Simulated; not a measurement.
Bh IV, configuration [Rn] 5f13 6d4 7s1 (not the ground configuration).

Calculated with a radial shooting solver on a logarithmic mesh with Libxc functionals: scalar-relativistic Kohn-Sham, r2SCAN, spin-polarised, spherical densities, finite nucleus; open shells are filled with parallel spins first (spin-orbit coupling, left out, can overturn this in heavy ions); meta-GGA in the generalised Kohn-Sham scheme; Fermi nuclear charge, rms radius 5.97 fm (estimated from 0.836 A^(1/3) + 0.57 fm).

Energy parts (eV):
| part | energy |
|---|---|
| total | -1128778.31 |
| kinetic | 1439834.44 |
| electron-nucleus | -2955911.93 |
| Hartree | 404269.27 |
| exchange-correlation | -16970.09 |

Orbitals (lengths in bohr, moments of r in powers of bohr):
orbital  occ.  eigenvalue (eV)   <1/r>
1s up       1        -170076.0   166.9
1s down     1        -170076.0   166.9
2s up       1        -33933.54   39.44
2s down     1        -33933.33   39.44
2p up       3        -26304.62   29.47
2p down     3        -26304.43   29.47
3s up       1        -9019.183   14.23
3s down     1        -9018.836   14.23
3p up       3        -6963.654   11.51
3p down     3        -6963.265   11.51
3d up       5        -5586.924   10.43
3d down     5        -5586.530   10.43
4s up       1        -2540.906   6.228
4s down     1        -2540.617   6.227
4p up       3        -1872.823   5.201
4p down     3        -1872.640   5.200
4d up       5        -1345.846   4.666
4d down     5        -1345.592   4.666
4f up       7        -838.7727   4.313
4f down     7        -838.3625   4.313
5s up       1        -654.0143   2.909
5s down     1        -652.8236   2.911
5p up       3        -436.4356   2.428
5p down     3        -435.0766   2.429
5d up       5        -248.4836   2.067
5d down     5        -247.0648   2.068
5f up       7         -74.8477   1.599
5f down     6         -73.1352   1.606
6s up       1        -135.5759   1.290
6s down     1        -133.6215   1.301
6p up       3         -79.9977  0.9986
6p down     3         -76.7293   1.018
6d up       4         -35.7773  0.7009
6d down     0         -30.7547  0.7152
7s up       1         -34.5862  0.5430
7s down     0         -28.8883  0.5199

The highest occupied level is 7s up at -34.586 eV. The spin density at the nucleus is 1308 e/bohr^3 (1s 6, 2s -14, 3s -13, 4s 43, 5s -53, 6s -141, 7s 1480). The density falls to 0.001 e/bohr^3 at r = 3.75 bohr. Summed over all electrons, <r^2> = 55.35 bohr^2, which gives a Langevin (diamagnetic) susceptibility term of -43.8 x 10^-6 cm^3/mol. The electron density at the nucleus is 2.566e+07 e/bohr^3 (large components only). Spin moment in Bohr magnetons: 6.

The calculation behind this needed 0.3 s of wall time on one thread (processor not recorded).
